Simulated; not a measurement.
Results of a calculation; reference values are marked as such.
Species: Ds I. Configuration: [Rn] 5f14 6d(up 4.5, down 4.5) 7s(up 0.5, down 0.5) (fractional occupations, a model configuration). Level of theory: scalar-relativistic Kohn-Sham, r2SCAN, spin-polarised, spherical densities, finite nucleus; meta-GGA in the generalised Kohn-Sham scheme; Fermi nuclear charge, rms radius 6.05 fm (estimated from 0.836 A^(1/3) + 0.57 fm) (a radial shooting solver on a logarithmic mesh with Libxc functionals).

X-ray form factor f0, the Fourier transform of the density (f0(0) = 110):

sin(theta)/lambda (1/angstrom)  f0 (electrons)
0.05                                   108.594
0.1                                    104.864
0.15                                    99.848
0.2                                     94.436
0.25                                    89.124
0.3                                     84.116
0.4                                     75.181
0.5                                     67.599
0.6                                     61.173
0.8                                     51.042
1                                       43.615
1.25                                    36.905
1.5                                     31.890
2                                       24.092

The calculation behind this took 0.34 s of wall time on one thread (processor not recorded).
